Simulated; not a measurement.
Ir V, 73 electrons, occupied as [Xe] 4f14 5d(3/2: 4, 5/2: 0) 6p(1/2: 1, 3/2: 0) (not the ground configuration).

Calculated with a radial shooting solver on a logarithmic mesh with Libxc functionals: Dirac Kohn-Sham, BLYP, spin-unpolarised, spherical densities, finite nucleus; Fermi nuclear charge, rms radius 5.4032 fm.

Energy parts (eV):
| part | energy |
|---|---|
| total | -485759.70 |
| kinetic | 553290.42 |
| electron-nucleus | -1215114.14 |
| Hartree | 185536.88 |
| exchange-correlation | -9472.85 |

Orbitals (lengths in bohr, moments of r in powers of bohr; <r^-3> diverges for s and p1/2; r(max) is where P^2 peaks; r(90%) holds 90 % of the orbital's charge):
orbital,occ.,eigenvalue (eV),<r^-3>,r(90%),<r^4>,r(max),small-component weight
1s1/2,2,-76042.58,-,0.0318,4.814e-07,0.01082,8.50e-02
2s1/2,2,-13336.64,-,0.114,0.00007086,0.06251,1.94e-02
2p1/2,2,-12781.86,-,0.100,0.00004231,0.04620,1.95e-02
2p3/2,4,-11153.91,18750,0.111,0.00006391,0.05335,1.74e-02
3s1/2,2,-3158.739,-,0.279,0.002593,0.1759,6.44e-03
3p1/2,2,-2909.296,-,0.271,0.002270,0.1644,6.39e-03
3p3/2,4,-2552.848,4313,0.292,0.003078,0.1790,5.79e-03
3d3/2,4,-2134.813,750.5,0.265,0.002060,0.1397,5.68e-03
3d5/2,6,-2057.768,628.9,0.271,0.002259,0.1437,5.52e-03
4s1/2,2,-714.3766,-,0.608,0.05938,0.3977,2.16e-03
4p1/2,2,-608.9795,-,0.620,0.06395,0.3964,2.07e-03
4p3/2,4,-524.6228,1022,0.669,0.08636,0.4268,1.84e-03
4d3/2,4,-351.4982,158.1,0.706,0.1062,0.4210,1.64e-03
4d5/2,6,-335.8376,129.6,0.722,0.1165,0.4305,1.58e-03
5s1/2,2,-148.7415,-,1.38,1.605,0.8892,5.30e-04
4f5/2,6,-115.5607,25.80,0.859,0.2483,0.3924,1.20e-03
5p1/2,2,-115.1414,-,1.51,2.264,0.9422,4.54e-04
4f7/2,8,-112.4312,24.55,0.872,0.2635,0.3971,1.17e-03
5p3/2,4,-100.9403,170.5,1.64,3.134,1.020,3.92e-04
5d3/2,4,-54.7601,17.11,2.14,8.939,1.221,2.44e-04
5d5/2,0,-53.0978,13.87,2.20,9.862,1.252,2.33e-04
6p1/2,1,-35.7241,-,3.58,70.88,2.320,9.49e-05
6p3/2,0,-33.2457,30.57,3.81,91.09,2.492,8.57e-05

The highest occupied level is 6p1/2 at -35.724 eV. The configuration is held as typed, so some empty levels lie below it. Summed over all electrons, <r^2> = 36.98 bohr^2, which gives a Langevin (diamagnetic) susceptibility term of -29.3 x 10^-6 cm^3/mol. The electron density at the nucleus is 1.821e+06 e/bohr^3.

The calculation behind this took 0.24 s on one thread (processor not recorded).
